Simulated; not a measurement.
Task: Charge is removed step by step from the 3s1/2 level of the sulfur ion S+, starting from [Ne] 3s2 3p3. Code: a radial shooting solver on a logarithmic mesh with Libxc functionals. Model: Dirac Kohn-Sham, PBEsol, spin-unpolarised, spherical densities, finite nucleus; open shells are shared between the two j in proportion to 2j + 1; Fermi nuclear charge, rms radius 3.2611 fm. At the starting occupation the eigenvalue is -27.557 eV. Estimate the energy to remove one whole electron from this level, the eigenvalue at the end, and how far E(n) bends from a straight line.

Result: Delta-SCF 33.654 eV; final eigenvalue -39.931 eV; the deviation from the straight line is -1.548 eV at 0.5 electron removed, the largest on the grid computed. Slater's transition state (half an electron removed) gives 33.609 eV. Integrating minus the eigenvalue over the occupation (Janak's theorem) gives 33.654 eV. The mean slope of the eigenvalue, de/dn, is 12.4 eV per electron.

Timing: 11 timed runs behind this needed 0.06 to 0.07 s of wall time each (median 0.07 s), on one thread (processor not recorded).
